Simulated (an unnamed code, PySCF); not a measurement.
Energy difference 4 R1 + R2 → 4 P1 + P2, each structure at its B3LYP-D3(BJ)/def2-SVP stationary point, reached from a drawn start (curvature not checked).
P1, CH4 (SMILES C) (charge 0, multiplicity 1):
```xyz
5

C      0.000     0.000     0.000
H      0.635     0.635     0.635
H     -0.635    -0.635     0.635
H      0.635    -0.635    -0.635
H     -0.635     0.635    -0.635
```
R1: H2 (SMILES [H][H]), charge 0, multiplicity 1.
P2, SiH4 (SMILES [SiH4]) (charge 0, multiplicity 1):
```xyz
5

Si     0.00000     0.00000     0.00000
H      0.86055     0.86055     0.86055
H     -0.86055    -0.86055     0.86055
H     -0.86055     0.86055    -0.86055
H      0.86055    -0.86055    -0.86055
```
R2, C4H12Si (SMILES C[Si](C)(C)C) (charge 0, multiplicity 1):
```xyz
17

Si     0.000     0.000     0.000
C     -0.620    -0.743     1.623
C      0.224     1.865     0.206
C     -1.259    -0.336    -1.368
C      1.655    -0.786    -0.460
H     -1.587    -0.303     1.918
H     -0.761    -1.833     1.533
H      0.095    -0.563     2.442
H      0.586     2.328    -0.727
H     -0.728     2.353     0.476
H      0.955     2.093     1.000
H     -2.237     0.112    -1.128
H     -1.411    -1.418    -1.512
H     -0.924     0.087    -2.330
H      1.557    -1.877    -0.588
H      2.412    -0.606     0.321
H      2.044    -0.371    -1.405
```

P less R. No zero-point or thermal terms.

Cores are frozen in the correlated methods.

Programs: the unnamed code with Gaussian orbitals; PySCF for the D3/D4 terms. No computed number here is a measurement.

```tsv
level	reaction energy (kJ/mol)
HF/cc-pV(Q+d)Z	-196.1
BLYP/def2-TZVPP	-150.4
BLYP-D3(BJ)/def2-TZVPP	-108.8
r2SCAN-D4/def2-TZVPP	-99.5
B3LYP-D3(BJ)/def2-TZVPP	-116.7
B3LYP-D4/def2-TZVPP	-117.4
PBE0/def2-TZVPP	?
wB97M-V/def2-TZVPP	?
MP2/cc-pV(Q+d)Z	?
```

**Question.** What belongs in the gaps?

**Answer.** 
- PBE0/def2-TZVPP, reaction energy (kJ/mol): -126.4
- wB97M-V/def2-TZVPP, reaction energy (kJ/mol): -104.2
- MP2/cc-pV(Q+d)Z, reaction energy (kJ/mol): -87.4
